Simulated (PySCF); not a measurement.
# Electric field gradients and quadrupole coupling constants

Al(CNMe)F3, C2H3AlF3N.
Structure used (PBE0-D3(BJ)/def2-SVP), in Å, numbered top down from 1:
```xyz
10
C2H3AlF3N angstrom
Al     0.0332    0.0010   -2.4122
C      0.0385   -0.0187   -0.3252
N      0.0169   -0.0186    0.8304
C     -0.0091   -0.0146    2.2386
H     -1.0517   -0.0442    2.5843
H      0.4740    0.8997    2.6094
H      0.5278   -0.8955    2.6164
F      1.6682    0.0000   -2.7331
F     -0.7836    1.4288   -2.6830
F     -0.7895   -1.4146   -2.7212
```

Field gradients from the PBE0/pcSseg-1 (pcSseg-2 on Al) density (PySCF, non-relativistic), principal values in atomic units, ordered |Vxx| ≤ |Vyy| ≤ |Vzz|:

```csv
atom,Vxx,Vyy,Vzz
Al1,-0.2891,-0.2945,0.5837
N3,-0.0271,-0.0299,0.0570
```

**Question.** Find the asymmetry η = (Vxx − Vyy)/Vzz and the couplings χ = eQV/h (234.96 MHz × Q in barn × V in au), with Q(27Al) = 0.1466 b, Q(14N) = 0.02044 b.

**Answer.** 
```
atom                    environment  nucleus     η  χzz (MHz)  χxx (MHz)  χyy (MHz)
 Al1  aluminium bonded to C and 3 F     27Al  0.01      20.10      -9.96     -10.15
  N3         nitrogen bonded to 2 C      14N  0.05      0.274     -0.130     -0.143
```

The gradient is axial or nearly so (η below 0.05) at Al1. The tensor is traceless: Vxx + Vyy + Vzz = 0.

**Question.** What is Vzz at Al1 in SI units (1 au = 9.71736 × 10²¹ V/m²)?

**Answer.** 0.5837 au = 5.672 × 10²¹ V/m².

**Question.** And the gradient at the other heavy atoms, for which no coupling is worked out here?

**Answer.** 
| atom | environment | Vzz (au) | η |
| --- | --- | --- | --- |
| C2 | carbon bonded to Al and N | -0.695 | 0.00 |
| C4 | carbon bonded to N and 3 H | 0.452 | 0.00 |
| F8 | fluorine bonded to Al | 0.696 | 0.20 |
| F9 | fluorine bonded to Al | 0.696 | 0.19 |
| F10 | fluorine bonded to Al | 0.695 | 0.19 |

**Question.** What couplings would deuterons (Q(2H) = 0.00286 b) have in place of the hydrogens, at this geometry?

**Answer.** 
```json
{"atom": "H5", "bonded to": "C4", "bond length (Å)": "1.099", "Vzz (au)": "0.2813", "η": "0.08", "χzz (kHz)": "189"}
{"atom": "H6", "bonded to": "C4", "bond length (Å)": "1.099", "Vzz (au)": "0.2817", "η": "0.08", "χzz (kHz)": "189"}
{"atom": "H7", "bonded to": "C4", "bond length (Å)": "1.099", "Vzz (au)": "0.2817", "η": "0.08", "χzz (kHz)": "189"}
```

Isolated species at its PBE0-D3(BJ)/def2-SVP geometry, gas phase. The basis is small and wasn't made for field gradients, so the couplings can be 20 % off.

The run behind these numbers computed NMR shieldings as well. The run took 19 s of wall time (grids of density and orbitals included) on Arm Neoverse V1, one thread, on a shared host, and the process peaked at 0.88 GiB of memory.
